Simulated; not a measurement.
Reactions of ClH5SiSn (`[SiH3][SnH2][Cl]`).

Calculated with an electronic-structure code (gas phase, PBE0-D4/def2-TZVP geometries, no zero-point term in ΔE). CBS: MP2 limit from def2 TZ/QZ plus the TZ coupled-cluster correction, frozen cores. This one scheme is used for every species. Functionals use def2-TZVPP. No spin–orbit coupling; open shells (•) take unrestricted orbitals. Elements past krypton have def2 core potentials. For Sn outer-core shells are correlated without core-valence functions, which leaves a few kJ/mol of doubt a bond. Each species was taken in one conformer, which may not be the lowest.

```
                                                               reaction  B2PLYP (kJ/mol)  ωB97X-V (kJ/mol)  MP2/CBS(def2) (kJ/mol)  CCSD(T)/CBS(def2) (kJ/mol)
                 `[SiH3][SnH2][Cl]` + `CF` → `F[CH2][SnH2][SiH3]` + HCl              133               131                     133                         129
 `[SiH3][SnH2][Cl]` + `BN[SiH2]NC` → `C[NH][SnH2][SiH3]` + `BN[SiH2]Cl`               67                68                      63                          64
                         `[SiH3][SnH2][Cl]` → `[SiH3]`• + `[Cl][SnH2]`•              269               293                     303                         296
                     `[SiH3][SnH2][Cl]` + H₂O → `[OH][SnH2][Cl]` + SiH₄               -2                 1                       7                           7
    `[SiH3][SnH2][Cl]` + `OC(F)(F)F` → `FC(F)(F)O[SiH3]` + `[Cl][SnH3]`              -56               -55                     -52                         -50
                                  `[SiH3][SnH2][Cl]` → `Cl[SiH2][SnH3]`                7                 6                       7                           8
                          `[SiH3][SnH2][Cl]` + H₂ → `[Cl][SnH3]` + SiH₄                4                 5                      20                          14
      `[SiH3][SnH2][Cl]` + `OB(Cl)Cl` → `[SiH3]OB(Cl)Cl` + `[Cl][SnH3]`              -60               -58                     -57                         -55
        `[SiH3][SnH2][Cl]` + `N[SiH3]` → `[SiH3][NH][SnH2][SiH3]` + HCl               94                91                      86                          85
`[SiH3][SnH2][Cl]` + `OC1[SiH2]S1` → `[SiH3]OC1[SiH2]S1` + `[Cl][SnH3]`              -51               -50                     -49                         -46
```

Largest T1 diagnostic: 0.015, for `[Cl][SnH2]`•.

Wall times of runs on species here (2 to 14 atoms): PBE0-D4/def2-TZVPP single point (23 runs), 0.05 to 5.5 s each on 2 to 4 threads; wB97X-V/def2-TZVPP single point (23 runs), 0.15 to 12 s each on 2 to 4 threads; PBE0-D4/def2-TZVP relaxation (23 runs), 0.15 s to 4.9 min each on 2 to 4 threads; CCSD(T)/def2-TZVPP single point (23 runs), 0.1 s to 5.3 min each on 2 to 4 threads, plus one NVIDIA H100 GPU for one of the runs; PBE0-D4/def2-TZVP vibrational analysis (18 runs), 0.15 s to 2.5 min each on 2 to 4 threads. They ran on various AMD EPYC and Arm Neoverse processors (where recorded). Some hosts and some GPUs were shared, so the times are rough. The program was a development build.
